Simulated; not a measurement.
Isolated molecules relaxed with PBE0-D4/def2-TZVP; ΔE leaves out vibrations. CCSD(T)/CBS adds triple-zeta CCSD(T) − MP2 to the extrapolated MP2 energy (def2 sets, frozen cores). Functionals use def2-TZVPP. B3LYP here is the variant with VWN-RPA as its local correlation; programs differ in this. For Ge outer-core shells are correlated without core-valence functions, which leaves a few kJ/mol of doubt a bond. Scalar relativity is left out up to krypton.

Consider the formal exchange of groups at a C–C bond: `CC#CCC` + `[AlH2][CH2][GeH3]` → `C[CH]([AlH2])[GeH3]` + `C#CCC`.

`CC#CCC`:

```xyz
13

C     1.486   -1.272    1.917
C     0.754   -0.781    0.764
C     0.149   -0.379   -0.194
C    -0.591    0.132   -1.338
C    -1.272    1.468   -1.057
H     1.047   -2.198    2.298
H     1.478   -0.540    2.729
H     2.529   -1.477    1.663
H     0.091    0.236   -2.188
H    -1.340   -0.609   -1.639
H    -1.980    1.376   -0.231
H    -0.537    2.228   -0.785
H    -1.815    1.815   -1.939
```

`[AlH2][CH2][GeH3]`:

```xyz
10

Al   -1.461   -0.977   -0.493
C     0.278   -0.701    0.332
Ge    0.932    1.139    0.176
H    -2.785   -0.758    0.356
H    -1.557   -1.387   -2.024
H     1.036   -1.340   -0.131
H     0.244   -0.929    1.402
H    -0.059    2.116    0.839
H     1.067    1.533   -1.308
H     2.306    1.304    0.852
```

`C[CH]([AlH2])[GeH3]`:

```xyz
13

C     0.585   -1.046    1.028
C    -0.260   -0.438   -0.096
Al    0.635   -0.279   -1.824
Ge   -0.928    1.335    0.435
H     0.891   -2.071    0.799
H     0.051   -1.077    1.984
H     1.504   -0.475    1.193
H    -1.178   -1.021   -0.252
H    -0.220   -0.033   -3.140
H     2.221   -0.366   -1.898
H    -1.573    1.254    1.834
H    -1.963    1.871   -0.572
H     0.237    2.346    0.510
```

`C#CCC`:

Cartesian coordinates in Å:
```
C 0.300 -1.736 1.462
C 0.230 -1.037 0.488
C 0.138 -0.169 -0.675
C -0.312 1.246 -0.324
H 0.364 -2.360 2.321
H 1.114 -0.139 -1.171
H -0.556 -0.615 -1.394
H -0.367 1.862 -1.224
H -1.297 1.234 0.146
H 0.386 1.714 0.372
```

```json
{"level": "PBE-D4", "ΔE (kcal/mol)": "10.6"}
{"level": "ωB97X-V", "ΔE (kcal/mol)": "10.1"}
{"level": "B3LYP", "ΔE (kcal/mol)": "11.9"}
{"level": "HF/def2-TZVPP", "ΔE (kcal/mol)": "12.4"}
{"level": "HF/def2-QZVPP", "ΔE (kcal/mol)": "12.5"}
{"level": "MP2/def2-QZVPP", "ΔE (kcal/mol)": "9.3"}
{"level": "SCS-MP2/def2-QZVPP", "ΔE (kcal/mol)": "9.5"}
{"level": "MP2/CBS(def2)", "ΔE (kcal/mol)": "9.1"}
```

(1) What does CCSD(T)/CBS give? (Best estimate.)

Largest T1 diagnostic among the species: 0.011.

Results:

(1) The program gave: +8.9 kcal/mol. The listed levels differ from it by 1.7, 1.2, 3.0, 3.5, 3.6, 0.4, 0.6, 0.2 kcal/mol.

In def2-TZVPP, CCSD(T) changes the Hartree–Fock value by −3.2 kcal/mol (the triples alone add −0.4 kcal/mol) and MP2 changes it by −2.9 kcal/mol. The D4 term adds −1.5 kcal/mol with B3LYP and −0.8 kcal/mol with PBE0; it sums over pairs of atoms, weighted by their polarisabilities, and B3LYP, whose exchange is more repulsive, gets the larger term.

CCSD(T)/CBS has its own doubt, a few kJ/mol and more with outer-core shells, so smaller differences from it don't rank the levels.

Wall-clock times of runs on species here (10 to 13 atoms): PBE-D4/def2-TZVPP single point (4 runs), 1.5 to 2.8 s each; PBE0-D4/def2-TZVPP single point (4 runs), 1.4 to 3.8 s each; wB97X-V/def2-TZVPP single point (4 runs), 3.7 to 9.5 s each; MP2/def2-QZVPP single point (4 runs), 11 to 30 s each; CCSD(T)/def2-TZVPP single point (4 runs), 36 s to 3.9 min each; PBE0-D4/def2-TZVP vibrational analysis (3 runs), 62 s to 2.7 min each. They ran on 4 threads of various Arm Neoverse and Intel Xeon processors (where recorded). Some hosts were shared, so the times are rough. The program was a development build.
